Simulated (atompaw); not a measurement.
**Building the PAW (atompaw) potential for caesium (Cs) (LDA (PW92), scalar-relativistic).**

caesium (Cs), PAW, made with atompaw 4.2.0.5 (LDA (PW92), scalar-relativistic). Core [Kr] 4d10, reference 5s2 5p6 5d0 6s1 6p0. Waves: 5s (bound): rc 2.60 bohr; 6s (bound): rc 3.00 bohr; 5p (bound): rc 2.75 bohr; 6p (bound, empty): rc 3.00 bohr; 5d (bound, empty): rc 3.00 bohr; 5d channel at 0.9 Ry: rc 2.92 bohr. Local part: troulliermartins scheme with l = 3 at -0.5 Ry, radius 3.00 bohr. Core correction: smooth core density matched at 1.70 bohr. Augmentation charge: sinc compensation charge, radius 2.90 bohr; PAW radius 3.00 bohr; waves and projectors: custom polynom2 7 10 vanderbiltortho.

All-electron outer shells of the reference configuration (LDA (PW92), scalar-relativistic, ld1.x):

```csv
shell,level (eV),outermost node (bohr),outermost maximum (bohr)
4p,-160.49,0.36,0.67
4d,-74.26,0.33,0.72
5s,-26.90,0.82,1.54
5p,-13.61,0.89,1.76
6s,-2.22,2.10,4.68
6p,-0.78,2.61,6.55
5d,-0.48,1.06,3.46
```

What the tests gave:

```json
{
  "Cutoffs needed": "25 Ry and 50 Ry (the cutoffs (Ry, on a coarse ladder) from which the occupation-weighted sum of valence levels, in a spherical-Bessel basis at the reference potential, stays within 10 and 1 mRy of its value at 400 Ry)",
  "Ghost test": "no extra level below or beside the all-electron valence levels (s, p, d, f tested) (spherical-Bessel basis up to 400 Ry, 20 bohr box)",
  "Lowest eigenvalue of the overlap operator": "0.58 (s channel)",
  "Overlap eigenvalues printed by atompaw (projector basis)": "0.332, 0.971, 1.7, 4.19e+03, 4.67e+03, 6.78e+04",
  "Share of each valence orbital outside the PAW sphere": "5s 3 %, 6s 93 %, 5p 12 %, 6p 98 %, 5d 82 %"
}
```

Generation and tests took about 5.1 s on one core of a shared server CPU.
